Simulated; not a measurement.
Values are calculated unless marked as measured or tabulated.
Task: The astatine ion At29+, 56 electrons, occupied as [Kr] 4d10 4f10 (the NIST ground configuration). Level of theory: Dirac Kohn-Sham, exchange-only PBE, spin-unpolarised, spherical densities, finite nucleus; open shells fill j = l - 1/2 first; Fermi nuclear charge, rms radius 5.5391 fm (a radial shooting solver on a logarithmic mesh with Libxc functionals).

Spin-orbit splittings of the eigenvalues, e(l+1/2) - e(l-1/2), with zeta = 2 splitting/(2l+1) and mean radii in bohr:

shell  occ.  splitting (eV)  zeta (eV)  <r> j=l-1/2  <r> j=l+1/2
2p        6               ?          ?      0.05195      0.06124
3p        6           588.9      392.6       0.1556       0.1723
3d       10           124.1      49.63       0.1493       0.1543
4p        6           156.4      104.3       0.3542       0.3854
4d       10           30.42      12.17       0.3814       0.3905
4f       10           7.965      2.276       0.3741       0.3783

Estimate the 2p splitting.

Result: 2601 eV (zeta = 1734 eV).

Timing: the calculation behind this took 0.12 s of wall time on one thread (processor not recorded).
